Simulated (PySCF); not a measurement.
C8H5F3.
Numbering: `[CH2:1]=[C:2]1[CH:3]=[CH:4][C:5]([C:6]([F:7])=[C:8]([F:9])[F:10])=[CH:11]1` (hydrogens: H12, H13 on C1; H14 on C3; H15 on C4; H16 on C11)

Structure used (PBE0-D3(BJ)/def2-SVP), in Å, numbered top down from 1:
```xyz
16
C8H5F3 angstrom
C     -2.9626   -0.6423    0.2462
C     -1.7007   -0.2197    0.0418
C     -1.2890    0.9833   -0.6953
C      0.0602    1.0555   -0.6695
C      0.5797   -0.1020    0.0868
C      1.9608   -0.4130    0.3599
F      2.1831   -1.5275    1.0639
C      3.0477    0.2898    0.0015
F      3.0118    1.4014   -0.6919
F      4.2679   -0.0618    0.3047
C     -0.4735   -0.8602    0.5087
H     -3.1712   -1.5541    0.8118
H     -3.8167   -0.0850   -0.1469
H     -1.9744    1.6842   -1.1707
H      0.6789    1.8280   -1.1223
H     -0.4210   -1.7805    1.0871
```

Linear response at B3LYP/def2-SVPD (PySCF, frozen core in the response, non-relativistic).

Static isotropic polarisability: 109.60 au (16.24 Å³), principal values 56.1, 89.9, 182.8 au.

Question: What is the polarisability at 1064 nm and at the sodium D line?

Answer: 112.41 au at 1064 nm (+2.6 %), 120.87 au at 589.3 nm (+10.3 %). The rise at 589.3 nm is 4.01 times that at 1064 nm; a pure ω² law gives 3.26. The lowest singlet lies at 404 nm, shorter than both wavelengths.

Question: What is the isotropic C6 coefficient between two such molecules, C6 = (3/π)∫α(iω)² dω?

Answer: 3938 au (Eh·bohr⁶) by a ten-point quadrature over imaginary frequencies, which is 2350 eV·Å⁶ or 227 J·nm⁶/mol.

Question: Which effective excitation energy ω̄ makes London's formula C6 = (3/4)α²ω̄ exact here?

Answer: ω̄ = 4·C6/(3α²) = 0.437 Eh = 11.9 eV. A one-pole form α(ω) = α/(1 − ω²/ω̄²) fitted to the 1064 nm value gives 7.4 eV.

Question: What molar refraction at the D line follows from R = (4π/3)·N_A·α′, with α′ the polarisability volume?

Answer: α′ = 17.91 Å³ gives R = 45.18 cm³/mol, for isolated, non-vibrating species.

Question: The lowest 6 singlets have (eV, f): 3.07, 0.041; 4.24, 0.257; 5.47, 0.128; 5.65, 0.034; 5.67, 0.668; 6.11, 0.000. What share of the static polarisability do they carry in the sum over states α = Σ f/ω²?

Answer: 33.11 au, 30.2 % of α; the largest term, 15.36 au, is that of the state at 5.67 eV. Their oscillator strengths add up to 1.13. Higher states carry the rest.

Question: How many electrons N does the Slater–Kirkwood formula C6 = (3/4)·√N·α^(3/2) need to give this C6?

Answer: N = (4·C6/3)²/α³ = 20.9; the species has 80 electrons in all.

Question: What n − 1 at the D line would an ideal gas of it have at 273.15 K and 1 atm (2.6868 × 10¹⁹ cm⁻³), by n − 1 = 2π·N·α′?

Answer: 30.24 × 10⁻⁴, a formal value whether or not that pressure can be reached.

One conformer stands for the species.

Time and hardware: the TDDFT B3LYP/def2-SVPD run behind this (16 atoms in its input) needed 2.6 min of wall time on one thread of Arm Neoverse N1, with a peak memory of 1.1 GiB. The host was shared, so the time is rough.
